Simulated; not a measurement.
`S[CH2][GeH3]` + `CN[SiH2]F` → `C[N]([GeH3])[SiH2]F` + CH₃SH at 600 K and 1 bar (ligand exchange at a Ge–C bond).

Calculated with an electronic-structure code (gas phase, PBE0-D4/def2-TZVP geometries, no zero-point term in ΔE). CCSD(T)/CBS adds triple-zeta CCSD(T) − MP2 to the extrapolated MP2 energy (def2 sets, frozen cores). This one scheme is used for every species. For Ge outer-core shells are correlated without core-valence functions, which leaves a few kJ/mol of doubt a bond. Scalar relativity is left out up to krypton. One conformer a species, not always the lowest.

```tsv
species	CCSD(T)/CBS energy (Eh)	H − E (kJ/mol)	S (J/(mol·K))
`S[CH2][GeH3]`	-2515.53503	208.9	397.9
`CN[SiH2]F`	-485.32263	250.0	396.6
`C[N]([GeH3])[SiH2]F`	-2562.63827	305.8	494.3
CH₃SH	-438.22835	152.3	296.8
```

H − E and S are ideal-gas, rigid-rotor, harmonic terms from PBE0-D4/def2-TZVP, for one conformer and one mirror image of each species. 1 Eh = 2625.50 kJ/mol, R = 8.31446 J/(mol·K).

Question: By hand: ΔE, ΔH, ΔS and ΔG.

Answer: ΔE = (-2562.63827) + (-438.22835) − (-2515.53503) − (-485.32263) = -0.00896 Eh = -23.5 kJ/mol. Δ(H − E) = 305.8 + 152.3 − 208.9 − 250.0 = -0.8, so ΔH = -24.3 kJ/mol. ΔS = 494.3 + 296.8 − 397.9 − 396.6 = -3.4 J/(mol·K). ΔG = -24.3 − 600 × (-3.4)/1000 = -22.3 kJ/mol.

Question: By hand: the equilibrium constant, and the temperature at which ΔG would vanish if ΔH and ΔS stayed fixed.

Answer: log₁₀ K = −ΔG/(RT ln 10) = 1.9. ΔG = 0 at ΔH/ΔS = 7147 K, far beyond where these terms or the molecules hold.

The number of gas molecules stays the same, so ΔS is small and ΔH decides. A doubt of 5 kJ/mol in ΔE shifts log₁₀ K by 0.4 here. Other conformers and mirror images would add mixing entropy, several J/(mol·K) or more a flexible species. Modes under 60 cm⁻¹, often nearly free rotors, make the harmonic entropy too high. These are equilibria of isolated gas molecules and say nothing of rates. Largest T1 diagnostic: 0.012 (customary marks: 0.02 for closed shells, 0.045 for open ones).

Wall times of runs on species here (6 to 13 atoms): PBE0-D4/def2-TZVP relaxation (4 runs), 2.7 to 42 s each on 2 to 4 threads, plus one NVIDIA H100 GPU for one of the runs; PBE0-D4/def2-TZVP vibrational analysis (4 runs), 7.5 s to 3.2 min each on 2 to 4 threads, plus one NVIDIA H100 GPU for one of the runs. They ran on various AMD EPYC, Arm Neoverse and Intel Xeon processors (where recorded). Some hosts and some GPUs were shared, and the program was a development build.
